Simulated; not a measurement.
A structure relaxed at PBE-D4/def2-SVP, charge 0, singlet:

Cartesian coordinates in Å:
```
Zr -0.6997 0.5091 -1.2111
F -0.1954 1.9644 -2.3655
F -2.3323 -0.1256 -2.0091
O 0.9542 1.0421 0.1651
C 0.9923 1.6433 1.2840
C -0.1196 2.2032 1.9521
C -1.4070 2.1674 1.4026
O -1.7266 1.6172 0.2878
H 1.9948 1.7413 1.7646
H 0.0344 2.7066 2.9161
H -2.2387 2.6594 1.9556
O 0.6635 -0.8438 -2.1277
C 1.1610 -1.9886 -1.8282
C 0.8516 -2.7358 -0.6852
C -0.0997 -2.2925 0.2607
O -0.7410 -1.1969 0.2037
H 1.8897 -2.4060 -2.5592
H 1.3411 -3.7075 -0.5352
H -0.3228 -2.9573 1.1289
```

**Question.** Give its formula and point group.

**Answer.** C₆H₆F₂O₄Zr. Point group C2 (tolerance 0.1 Å).

**Question.** Summarise the bond lengths by kind (pairs closer than 1.2 times the sum of covalent radii, bridged metal pairs left out).

**Answer.** 4 × C–O 1.27 to 1.28 Å; 4 × C–C 1.40 to 1.41 Å; 4 × O–Zr 2.13 to 2.22 Å; 2 × F–Zr 1.92 Å; 6 × C–H 1.10 to 1.12 Å. The metal has 6 neighbours: F 1.92 Å, F 1.92 Å, O 2.22 Å, O 2.13 Å, O 2.13 Å, O 2.22 Å.

In the def2 sets Zr takes a core potential; there is no spin–orbit coupling. The relaxation made no stability test and no search for a lower SCF solution.

Time and hardware: the PBE-D4/def2-SVP relaxation behind this (19 atoms in its input) took 36 s on one NVIDIA H100 GPU, with 2 threads of AMD EPYC 7R13. The command was `dft run in.yaml --threads 2 --pin off --events-out ev --progress --plain --max-ram 32768MiB --backend cuda --devices 0, --max-vram 18GiB`. The host and GPU were shared, so the time is rough. The program was a development build.
